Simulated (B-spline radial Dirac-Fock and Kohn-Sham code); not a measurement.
Calculated with a radial finite-basis atomic code, using Dirac-Fock ΔSCF + Breit + QED. Free atoms and ions in their tabulated ground configurations, energies from the vacuum level.

Problem. Order these levels by binding energy, lowest first.
A. Lr⁺ 3d5/2
B. Db⁵⁺ 3p1/2
C. Am²⁺ 3p1/2
D. K 1s
E. Fr³⁺ 3p1/2
F. Db²⁺ 3p3/2

Solution. D (3614.0 eV), E (4358.7 eV), A (4893.1 eV), C (5767.0 eV), F (6218.8 eV), B (8050.0 eV).
